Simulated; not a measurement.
A set of 12 reactions (ligand exchange), with CCSD(T)/CBS values in kJ/mol:

```
                                                                                 reaction      ΔE
                                                `C=CBB(C)F` + `CCO` → `CCOB(C)F` + `BC=C`  -178.2
                                           `[CH3][Cd][CH3]` + HBr → `[CH3][Cd][Br]` + CH₄  -187.7
                                                      `CBSCN` + `BNC` → `BN(C)BC` + `NCS`    19.6
                                            `[SH][GaH][SH]` + HCl → `[SH][GaH][Cl]` + H₂S   -26.7
                                              `O[B](F)[InH2]` + H–F → `OB(F)F` + `[InH3]`  -151.0
                                         `C=C[Si](N)(N)Cl` + H–F → `C=C[Si](N)(N)F` + HCl   -44.0
`[OH][SnH2][O][SiH3]` + `[OH][Sn][O][SiH3]` → `[SiH3][O][Sn][O][SiH3]` + `[OH][SnH2][OH]`    -0.2
                          `CB(N)[SiH2][SiH3]` + `NC(N)O` → `NC(O)N[SiH3]` + `CB(N)[SiH3]`   -37.6
                                       `C[SiH2]C(=O)O` + H₂Se → `O=C(O)[SiH2][SeH]` + CH₄   -63.2
                                                `OC(F)BCl` + `N=C=O` → `O=C=NBCl` + `OCF`  -122.9
                               `C[CH2][Al]([F])[Br]` + CH₃OH → `C[O][Al]([F])[Br]` + `CC`  -135.2
                  `[SiH3][SiH2][O][SnH3]` + `OB(O)F` → `OB(F)O[SiH3]` + `[SiH3][O][SnH3]`   -91.5
```

Program: an electronic-structure code. Geometries: PBE0-D4/def2-TZVP. ΔE: electronic, gas phase. CCSD(T)/CBS adds triple-zeta CCSD(T) − MP2 to the extrapolated MP2 energy (def2 sets, frozen cores). This one scheme is used for every species. DFT in def2-TZVPP. B3LYP here is the variant with VWN-RPA as its local correlation; programs differ in this. def2 core potentials past Kr. For Br, Cd, Ga, In, Se, Sn outer-core shells are correlated without core-valence functions, which leaves a few kJ/mol of doubt a bond. Scalar relativity is left out up to krypton. One conformer a species, not always the lowest.

Question: Give the mean, mean absolute and largest difference (level minus CCSD(T)/CBS, kJ/mol) for: PBE-D4, r2SCAN-D4, B3LYP-D4, ωB97X-V, ωB97M-V, B2PLYP, r2SCAN, B3LYP, HF/def2-TZVPP, CCSD/def2-TZVPP, CCSD(T)/def2-TZVPP, MP2/def2-QZVPP, SCS-MP2/def2-QZVPP, MP2/CBS(def2). (Estimate.)

Answer: Computed: 
```
             level   mean  mean absolute  largest
            PBE-D4    9.5            9.8     27.3
         r2SCAN-D4    0.1            4.6     14.4
          B3LYP-D4   -2.0            3.2    -10.3
           ωB97X-V   -0.9            2.9    -10.4
           ωB97M-V   -1.6            3.2    -11.0
            B2PLYP   -3.5            4.7    -12.3
            r2SCAN    0.0            4.9     14.7
             B3LYP   -2.8            5.1    -14.1
     HF/def2-TZVPP  -18.1           18.8    -45.0
   CCSD/def2-TZVPP   -2.7            4.3    -11.7
CCSD(T)/def2-TZVPP   -0.4            2.8      9.4
    MP2/def2-QZVPP   -1.9            4.0     -8.5
SCS-MP2/def2-QZVPP   -4.5            4.8    -13.4
     MP2/CBS(def2)   -1.5            4.0      8.3
```

The largest T1 diagnostic in the set is 0.018, for `N=C=O` (customary mark 0.02).

CCSD(T)/CBS is a level of theory with its own doubt, and the functionals carry their triple-zeta basis error, so these figures describe this set and don't rank the functionals.

Wall-clock times of runs on species here (2 to 15 atoms): PBE-D4/def2-TZVPP single point (45 runs), 0.2 to 5.5 s each on 2 to 4 threads, plus one NVIDIA H100 GPU for 4 of the runs; B3LYP-D4/def2-TZVPP single point (45 runs), 0.25 to 10 s each on 2 to 4 threads, plus one NVIDIA H100 GPU for 4 of the runs; B97M-V/def2-TZVPP single point (36 runs), 0.45 to 19 s each on 2 to 4 threads, plus one NVIDIA H100 GPU for one of the runs; CCSD(T)/def2-QZVPP single point (13 runs), 0.75 s to 4.8 min each on 2 to 4 threads, plus one NVIDIA H100 GPU for 2 of the runs; PBE0-D4/def2-TZVP relaxation (45 runs), 0.6 s to 2.8 min each on 2 to 4 threads, plus one NVIDIA H100 GPU for 4 of the runs; PBE0-D4/def2-TZVP vibrational analysis (36 runs), 1.2 s to 4.2 min each on 2 to 4 threads, plus one NVIDIA H100 GPU for one of the runs. They ran on various AMD EPYC, Arm Neoverse and Intel Xeon processors (where recorded). Some hosts and some GPUs were shared with other jobs. The program was a development build.
